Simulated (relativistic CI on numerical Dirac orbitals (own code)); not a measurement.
Calculated at this level of theory: Dirac-Coulomb-Breit CI, separate exchange-only KLI orbitals for each configuration, model QED, unscaled Slater integrals (own radial code, finite nucleus).

Configurations in the expansion: 1s2, 1s 2s, 1s 2p, 1s 3s, 1s 3p, 1s 3d, 1s 4s, 1s 4p, 1s 4d, 1s 4f, 1s 5s, 1s 5p, 1s 5d, 1s 5f, 1s 5g, 1s 6s, 1s 6p, 1s 6d, 2s2. Levels of other configurations are missing.

At this charge energies of transitions that change n are usually good to better than 1 %, and those within a shell (Δn = 0) to a few per cent.

Outline of the computed level scheme of Rf CIII. Lowest level of each configuration: 1s2 1S_0 at 0 eV; 1s 2s 3S_1 at 128528 eV; 1s 2p 3P°_1 at 128651 eV; 1s 3s 3S_1 at 154951 eV; 1s 3p 3P°_1 at 154978 eV; 1s 3d 3D_2 at 157411 eV; 1s 4s 3S_1 at 163800 eV; 1s 4p 3P°_1 at 163809 eV; 1s 4d 3D_2 at 164818 eV.

Some strong electric-dipole decays among the lowest 27 levels: 1s 2p 1P°_1 → 1s2 1S_0 (7.8e+16 s⁻¹); 1s 2p 3P°_1 → 1s2 1S_0 (5.0e+16 s⁻¹); 1s 3p 1P°_1 → 1s2 1S_0 (2.3e+16 s⁻¹); 1s 3p 3P°_1 → 1s2 1S_0 (1.0e+16 s⁻¹); 1s 4p 1P°_1 → 1s2 1S_0 (9.7e+15 s⁻¹); 1s 3d 3D_2 → 1s 2p 3P°_1 (7.6e+15 s⁻¹); 1s 3d 3D_3 → 1s 2p 3P°_2 (7.1e+15 s⁻¹); 1s 3d 1D_2 → 1s 2p 1P°_1 (6.4e+15 s⁻¹).

LS names give the leading component of a level, which can be under half, so a name can repeat, a term be missing and a line seem to break the LS rules.

A run of the calculation behind this took 2.7 s (wall time) on one thread (processor not recorded).
